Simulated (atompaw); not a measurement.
Plane-wave convergence, PAW (atompaw) potential for Sb

```
Element                 : Sb
Generator               : atompaw 4.2.0.5
Type                    : PAW
Functional              : LDA (PW92)
Relativity              : scalar-relativistic
Frozen core             : [Kr]
Valence charge          : 15
Reference configuration : 4d10 5s2 5p3
Partial waves           : 5s (bound): rc 2.05 bohr; 5s channel at -0.4 Ry: rc 2.05 bohr; 5p (bound): rc 1.90 bohr; 5p channel at 2.3 Ry: rc 1.90 bohr; 4d (bound): rc 2.05 bohr; 4d channel at -1.65 Ry: rc 2.05 bohr
Local potential         : bessel scheme, radius 2.00 bohr
Core correction         : smooth core density matched at 1.80 bohr
Augmentation charge     : sinc compensation charge, radius 1.50 bohr; PAW radius 2.05 bohr; waves and projectors: custom rrkj vanderbiltortho
```

The pseudo-atom Hamiltonian at the reference potential is diagonalised in spherical Bessel functions j_l(qr) that vanish at 20 bohr, with q² up to the cutoff. All-electron valence levels (Ry): 5s -0.9618, 5p -0.3670, 4d -2.4665.

Question: How do the lowest levels (Ry) of each channel move with the cutoff, and are there ghosts?

Answer:

| cutoff (Ry) | s #1 | p #1 | p #2 | d #1 | d #2 | f #1 | Σ f·Δε (mRy) |
| --- | --- | --- | --- | --- | --- | --- | --- |
| 8 | -0.9608 | -0.3588 | 0.0268 | -2.1176 | 0.0572 | 0.1107 | 3515.6 |
| 12 | -0.9615 | -0.3646 | 0.0264 | -2.3794 | 0.0563 | 0.1107 | 878.3 |
| 15 | -0.9615 | -0.3665 | 0.0262 | -2.4268 | 0.0560 | 0.1107 | 398.8 |
| 21 | -0.9618 | -0.3668 | 0.0262 | -2.4627 | 0.0556 | 0.1107 | 38.4 |
| 30 | -0.9618 | -0.3669 | 0.0262 | -2.4661 | 0.0547 | 0.1107 | 4.6 |
| 40 | -0.9618 | -0.3669 | 0.0262 | -2.4664 | 0.0531 | 0.1107 | 1.3 |
| 45 | -0.9618 | -0.3670 | 0.0262 | -2.4664 | 0.0531 | 0.1107 | 0.7 |
| 55 | -0.9618 | -0.3670 | 0.0262 | -2.4665 | 0.0530 | 0.1107 | 0.4 |
| 400 | -0.9618 | -0.3670 | 0.0262 | -2.4665 | 0.0530 | 0.1107 | 0.0 |

Result: no extra level below or beside the all-electron valence levels (s, p, d, f tested); 10 mRy is reached at 30 Ry and 1 mRy at 45 Ry.

The atompaw run behind this took 7.3 s of wall time on one thread of Intel Xeon Platinum 8259CL. The command was `atompaw < Sb.input > Sb.log`. The machine was shared with other jobs, which can slow a run.
